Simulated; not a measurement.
Input (CCSD(T)/def2-SVP):

Input:
```yaml
crystal:
  periodic: [false, false, false]
  atoms:
    - {symbol: Mo, position_ang: [0.20935637, -0.13520339, -0.18170796]}
    - {symbol: O, position_ang: [1.68655512, -0.67637799, -0.71148745]}
    - {symbol: Cl, position_ang: [0.65959710, 0.87210235, 1.79322731]}
    - {symbol: Cl, position_ang: [-0.70672113, 1.53271676, -1.40604275]}
    - {symbol: Cl, position_ang: [-1.26378236, -1.75249168, 0.39655860]}
basis:
  gaussian:
    orbitals: def2-SVP
magnetization: {spin_polarized: true, initial_magnetization: 1}
correlation: {method: ccsd_t, electrons: outside_noble_gas}
```

End of the output:

```
determinant -41372.68357356 eV, -1520.4180779161 hartree, with singles and doubles -41393.59747443 eV, -1521.1866495973 hartree
determinant -41372.61952463 eV, -1520.4157241613 hartree, with singles and doubles -41393.00722131 eV, -1521.1649581953 hartree
determinant -41372.14524090 eV, -1520.3982945557 hartree, with singles and doubles -41393.32884511 eV, -1521.1767776517 hartree
determinant -41372.11284773 eV, -1520.3971041289 hartree, with singles and doubles -41393.30081664 eV, -1521.1757476245 hartree
determinant -41371.96899495 eV, -1520.3918176365 hartree, with singles and doubles -41393.22697184 eV, -1521.1730338782 hartree
determinant -41375.40870001 eV, -1520.5182244661 hartree, with singles and doubles -41397.50399703 eV, -1521.3302116549 hartree
determinant -41374.89741735 eV, -1520.4994351747 hartree, with singles and doubles -41397.03911258 eV, -1521.3131274665 hartree
20 core orbitals not correlated
reference -41375.40870001 eV, -1520.5182244661 hartree; 17, 16 occupied and 62, 63 virtual orbitals, 931 factors
second order -22.05822181 eV of doubles, -0.00000000 eV of singles
coupled cluster: 0.57 GiB planned
cycle   1  -22.09529911 eV  change   -2.1e-6 eV  update   2.5e-6
coupled cluster: 0.58 GiB planned
perturbative correction -1.07254185 eV, -0.0394151860 hartree
Total energy: -41398.57654097 eV, -1521.3696269176 hartree
```

The spin state was set by rule; other spins were not relaxed.

The determinant is spin-contaminated: <S^2> is 0.93 against 0.75 for a pure state.
